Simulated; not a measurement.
Consider the hydrogenolysis of the Al–O bond: `CC[O][AlH][I]` + H₂ → `[AlH2][I]` + `CCO`.

Calculated with an electronic-structure code (gas phase, PBE0-D4/def2-TZVP geometries, no zero-point term in ΔE). CCSD(T)/CBS is the MP2 limit (def2-TZVPP, def2-QZVPP) plus CCSD(T) − MP2 in def2-TZVPP, frozen cores. This one scheme is used for every species. Functionals use def2-TZVPP. Elements past krypton have def2 core potentials. For I outer-core shells are correlated without core-valence functions, which leaves a few kJ/mol of doubt a bond. Each species was taken in one conformer, which may not be the lowest.

`CC[O][AlH][I]`:

Z-matrix (Å, degrees):
```
C
C 1 1.511
H 1 1.093 2 110.8
H 1 1.093 2 110.4 3 119.8
H 1 1.092 2 110.6 3 -120.2
O 2 1.406 1 111.0 3 63.2
H 2 1.098 1 109.9 3 -59.5
H 2 1.096 1 110.0 3 -177.4
Al 6 1.675 2 135.9 1 -103.9
I 9 2.474 6 118.2 2 -1.6
H 9 1.566 6 119.7 2 178.6
```

H₂:

```xyz
2

H    -0.069   -0.302   -0.209
H     0.069    0.302    0.209
```

`[AlH2][I]`:

Cartesian coordinates in Å:
```
Al -0.100 -0.226 -0.039
I 0.888 2.007 0.343
H -0.193 -1.209 1.191
H -0.595 -0.571 -1.495
```

`CCO`:

Z-matrix (Å, degrees):
```
C
C 1 1.513
H 1 1.092 2 110.6
H 1 1.093 2 110.8 3 120.4
H 1 1.095 2 111.1 3 -120.1
O 2 1.413 1 112.9 3 56.8
H 2 1.099 1 110.2 3 -178.8
H 2 1.093 1 110.3 3 -60.9
H 6 0.961 2 108.2 1 58.8
```

CCSD(T)/CBS gives +126.8 kJ/mol.

Question: Another level gave +106.6 kJ/mol. Which?
A. PBE/def2-TZVPP
B. CCSD/def2-TZVPP
C. r2SCAN/def2-TZVPP
D. HF/def2-TZVPP

Answer: D. HF/def2-TZVPP 106.6, PBE 113.4, CCSD/def2-TZVPP 120.9, r2SCAN 127.8 kJ/mol.

Largest T1 diagnostic among the species: 0.010.

In def2-TZVPP, CCSD(T) changes the Hartree–Fock value by +18.5 kJ/mol (the triples alone add +4.2 kJ/mol) and MP2 changes it by +28.2 kJ/mol. The D4 term adds +11.6 kJ/mol with B3LYP and +6.8 kJ/mol with PBE0; it sums over pairs of atoms, weighted by their polarisabilities, and B3LYP, whose exchange is more repulsive, gets the larger term.

B3LYP here is the variant with VWN-RPA as its local correlation; programs differ in this.

CCSD(T)/CBS has its own doubt, a few kJ/mol and more with outer-core shells, so smaller differences from it don't rank the levels.

Wall times of runs on species here (2 to 11 atoms): PBE0-D4/def2-TZVPP single point (4 runs), 0.05 to 4.5 s each; CCSD(T)/def2-QZVPP single point (2 runs), 0.15 to 7.5 s each; PBE0-D4/def2-TZVP vibrational analysis (3 runs), 0.15 to 63 s each; PBE0-D4/def2-TZVP relaxation (4 runs), 0.15 to 98 s each; CCSD(T)/def2-TZVPP single point (4 runs), 0.1 s to 7.2 min each; MP2/def2-QZVPP single point (2 runs), 15 to 32 s each. They ran on 2 to 4 threads of Arm Neoverse V1 or Arm Neoverse V2 (where recorded). Some hosts were shared with other jobs. The program was a development build.
